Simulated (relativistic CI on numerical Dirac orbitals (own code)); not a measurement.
Radial Dirac CI calculation of Fr IV.

Command:

```sh
python run_levels.py task.json out
```

Input:

```
atom Fr  Z=87  charge=3  electrons=84
nucleus A=223  rms_radius_fm=5.6951
hamiltonian dirac-coulomb  breit=on  qed=on  c_scale=1
orbitals kli  potential=per-configuration
slater_scale 2
correlation none
mixing on
grid step=0.0125 r_max=64.9
scf mixing=0.4 start=green max_iterations=71 tolerance=2e-08 node_fill=0.05
configurations
  [Xe] 4f14 5d10 6s2 6p4
  [Xe] 4f14 5d10 6s2 6p3 6d
  [Xe] 4f14 5d10 6s 6p5
end
```

Output:

```
SCF 1: [Xe] 4f14 5d10 6s2 6p4
 iter      energy (Ha)   residual   last orbital (Ha)
    1    -24249.715241   3.50e+00     -2.48108
    2    -24300.489998   1.09e+00     -1.68560
    3    -24305.518674   2.87e-01     -1.45088
    4    -24305.796240   1.48e-01     -1.48752
    5    -24305.832756   1.28e-02     -1.46363
    6    -24305.831526   6.85e-03     -1.46105
    7    -24305.832797   1.22e-03     -1.46264
    8    -24305.832697   4.28e-04     -1.46261
    9    -24305.832639   4.28e-06     -1.46252
   10    -24305.832638   4.74e-06     -1.46252
   11    -24305.832638   2.33e-07     -1.46252
   12    -24305.832638   5.81e-09     -1.46252
SCF 2: [Xe] 4f14 5d10 6s2 6p3 6d
 iter      energy (Ha)   residual   last orbital (Ha)
    1    -24249.503135   3.49e+00     -1.42402
    2    -24299.845955   1.09e+00     -0.95322
    3    -24304.843495   2.88e-01     -0.83451
    4    -24305.116136   1.50e-01     -0.85341
    5    -24305.152323   1.63e-02     -0.84126
    6    -24305.150943   6.59e-03     -0.83920
    7    -24305.152261   2.25e-03     -0.84019
    8    -24305.151992   1.90e-04     -0.84001
    9    -24305.151968   1.78e-05     -0.83999
   10    -24305.151969   5.99e-06     -0.83999
   11    -24305.151970   6.69e-08     -0.84000
   12    -24305.151970   6.34e-09     -0.84000
SCF 3: [Xe] 4f14 5d10 6s 6p5
 iter      energy (Ha)   residual   last orbital (Ha)
    1    -24249.282841   3.48e+00     -2.48108
    2    -24299.795711   1.09e+00     -1.68154
    3    -24304.812910   2.88e-01     -1.44773
    4    -24305.085880   1.49e-01     -1.48720
    5    -24305.123261   1.40e-02     -1.46275
    6    -24305.122145   6.89e-03     -1.45941
    7    -24305.123406   1.81e-03     -1.46126
    8    -24305.123227   3.44e-04     -1.46106
    9    -24305.123186   4.41e-06     -1.46098
   10    -24305.123185   4.49e-06     -1.46098
   11    -24305.123185   2.42e-07     -1.46098
   12    -24305.123185   5.97e-09     -1.46098
orbital energies (Ha): 5s -9.2476  5p1/2 -7.3756  5p3/2 -6.0760  5d3/2 -3.3722  5d5/2 -3.1918  6s -2.1531  6p1/2 -1.6590  6p3/2 -1.4625
configuration averages (Ha): Dirac-Coulomb, Breit, QED
  6s2 6p4                     -24305.832638   30.630400   21.314987
  6s2 6p3 6d                  -24305.151970   30.628707   21.314855
  6s 6p5                      -24305.123185   30.630495   21.312094
levels: no., configuration, term, J, E (cm-1), weight
   1 6s2 6p4                3P   2                0.0  0.84
   2 6s2 6p4                3P   0            24328.0  0.67
   3 6s2 6p4                3P   1            38317.5  1.00
   4 6s2 6p4                1D   2            56968.0  0.84
   5 6s 6p5                 3P*  2           101554.6  0.44
   6 6s2 6p3 6d             5D*  1           107849.8  0.55
   7 6s2 6p3 6d             5D*  0           111172.9  0.80
   8 6s2 6p3 6d             5D*  3           111356.1  0.70
   9 6s2 6p3 6d             5D*  4           113204.9  0.78
  10 6s2 6p3 6d             5D*  2           113729.1  0.37
  11 6s2 6p4                1S   0           114255.5  0.67
  12 6s2 6p3 6d             5D*  1           127618.5  0.33
  13 6s2 6p3 6d             5D*  2           128371.4  0.34
  14 6s2 6p3 6d             3D*  3           142041.6  0.50
lowest total energy -24254.050786 Ha
end: converged
```

Against the reference input this run has: Slater scale 2. The reference run ends at -24254.033625 Ha with Breit and QED terms. The iteration limit was 71 against 150. This setting is bad on purpose; its numbers may not be properties of the ion.

With so few configurations and no correlation, terms lie too far apart (by 10 to 50 % or more near neutrality), their order can be wrong, and levels of other configurations are missing.
